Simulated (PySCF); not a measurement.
CF2, septet, geometry from GFN2-xTB of the parent state (a higher spin typed on purpose: for a closed-shell molecule this is an excited state); PySCF with MP2/3-21G.

PySCF was given this input:
```python
from pyscf import gto, scf, mp

mol = gto.Mole()
mol.atom = '''
    F    -1.125815   -0.208273    0.036278
    C    -0.016225    0.506140    0.034832
    F     1.136632   -0.129154   -0.059499
'''
mol.basis = '3-21g'
mol.charge = 0
mol.spin = 6
mol.verbose = 4
mol.build()

mf = scf.UHF(mol)
mf.kernel()

pt = mp.MP2(mf)
pt.kernel()
print('E(MP2) = %.10f' % pt.e_tot)
mf.analyze()
```

Output, abridged:

```
PySCF version 2.14.0

[INPUT] verbose = 4
[INPUT] num. atoms = 3
[INPUT] num. electrons = 24
[INPUT] charge = 0
[INPUT] spin (= nelec alpha-beta = 2S) = 6
[INPUT] symmetry False subgroup None
[INPUT] Mole.unit = angstrom
[INPUT] Symbol           X                Y                Z      unit          X                Y                Z       unit  Magmom
[...]
nuclear repulsion = 62.2236218902339
number of shells = 15
number of NR pGTOs = 45
number of NR cGTOs = 27
basis = 3-21g
ecp = {}

******** <class 'pyscf.scf.uhf.UHF'> ********
method = UHF
initial guess = minao
damping factor = 0
level_shift factor = 0
DIIS = <class 'pyscf.scf.diis.CDIIS'>
diis_start_cycle = 1
diis_space = 8
diis_damp = 0
SCF conv_tol = 1e-09
SCF conv_tol_grad = None
SCF max_cycles = 50
direct_scf = True
direct_scf_tol = 1e-13
number electrons alpha = 15  beta = 9
Set gradient conv threshold to 3.16228e-05
init E= -235.427108083236

cycle= 1 E= -234.081431426658  delta_E= 1.35  |g|= 0.473  |ddm|= 4.41

cycle= 2 E= -234.192002025883  delta_E= -0.111  |g|= 0.187  |ddm|= 0.839

cycle= 3 E= -234.205923097161  delta_E= -0.0139  |g|= 0.059  |ddm|= 0.131

cycle= 4 E= -234.209460109253  delta_E= -0.00354  |g|= 0.0152  |ddm|= 0.122

cycle= 5 E= -234.209862569894  delta_E= -0.000402  |g|= 0.00797  |ddm|= 0.0352

cycle= 6 E= -234.210055952923  delta_E= -0.000193  |g|= 0.00547  |ddm|= 0.019

cycle= 7 E= -234.210214906464  delta_E= -0.000159  |g|= 0.00374  |ddm|= 0.0187

cycle= 8 E= -234.210342013167  delta_E= -0.000127  |g|= 0.00144  |ddm|= 0.0283

cycle= 9 E= -234.210351667484  delta_E= -9.65e-06  |g|= 0.00146  |ddm|= 0.00675

cycle= 10 E= -234.210356304936  delta_E= -4.64e-06  |g|= 0.00142  |ddm|= 0.00271

cycle= 11 E= -234.210352296664  delta_E= 4.01e-06  |g|= 0.000532  |ddm|= 0.00208

cycle= 12 E= -234.210351935166  delta_E= 3.61e-07  |g|= 7.59e-05  |ddm|= 0.00156

cycle= 13 E= -234.210351940362  delta_E= -5.2e-09  |g|= 2.1e-05  |ddm|= 0.000243

cycle= 14 E= -234.210351941021  delta_E= -6.59e-10  |g|= 6.53e-06  |ddm|= 8.18e-05

Extra cycle  E= -234.210351941065  delta_E= -4.35e-11  |g|= 3.04e-06  |ddm|= 1.34e-05
converged SCF energy = -234.210351941065  <S^2> = 12.020181  2S+1 = 7.0057637

******** <class 'pyscf.mp.ump2.UMP2'> ********
nocc = (np.int64(15), np.int64(9)), nmo = (27, 27)
E(UMP2) = -234.555890436811  E_corr = -0.345538495745686
E(SCS-UMP2) = -234.481657022995  E_corr = -0.271305081930233
E_corr(same-spin) = -0.16539359188222
E_corr(oppo-spin) = -0.180144903863466
E(MP2) = -234.5558904368
**** SCF Summaries ****
Total Energy =                        -234.210351941064800
Nuclear Repulsion Energy =              62.223621890233858
One-electron Energy =                 -448.389091394780166
Two-electron Energy =                  151.955117563481508
Two-electron Coulomb Energy =          177.106132630230860
DFT Exchange-Correlation Energy =      -25.151015066749352
**** MO energy ****
                             alpha | beta                alpha | beta
[...]
To work with the spin densities directly, `use mulliken_meta_spin()` only printing them here.

 ** Mulliken spin pop alpha/beta on meta-lowdin orthogonal AOs **
 ** Mulliken Spin Density (per AO)  **
spin_pop of  0 F 1s       -0.00000
spin_pop of  0 F 2s        0.08847
spin_pop of  0 F 3s        0.00272
spin_pop of  0 F 2px       0.45838
spin_pop of  0 F 2py       0.22139
spin_pop of  0 F 2pz       0.57029
spin_pop of  0 F 3px       0.00354
spin_pop of  0 F 3py       0.00193
spin_pop of  0 F 3pz       0.00159
spin_pop of  1 C 1s       -0.00003
spin_pop of  1 C 2s        0.76582
spin_pop of  1 C 3s        0.01394
spin_pop of  1 C 2px       0.74763
spin_pop of  1 C 2py       0.84363
spin_pop of  1 C 2pz       0.85220
spin_pop of  1 C 3px       0.05956
spin_pop of  1 C 3py       0.01784
spin_pop of  1 C 3pz       0.00281
spin_pop of  2 F 1s       -0.00000
spin_pop of  2 F 2s        0.08847
spin_pop of  2 F 3s        0.00272
spin_pop of  2 F 2px       0.43150
spin_pop of  2 F 2py       0.25072
spin_pop of  2 F 2pz       0.56785
spin_pop of  2 F 3px       0.00362
spin_pop of  2 F 3py       0.00184
spin_pop of  2 F 3pz       0.00159
 ** Mulliken Spin Density (per atom)  **
spin density of  0 F =      1.34830
spin density of  1 C =      3.30340
spin density of  2 F =      1.34830
 ** Mulliken pop alpha/beta on meta-lowdin orthogonal AOs **
 ** Mulliken pop       alpha | beta **
[...]
In total            15.00000 | 9.00000
 ** Mulliken atomic charges   ( Nelec_alpha | Nelec_beta ) **
charge of  0F =      0.38450  (     4.98190      3.63360 )
charge of  1C =     -0.76900  (     5.03620      1.73280 )
charge of  2F =      0.38450  (     4.98190      3.63360 )
Dipole moment(X, Y, Z, Debye):  0.07506, -2.34154, -0.16114
```
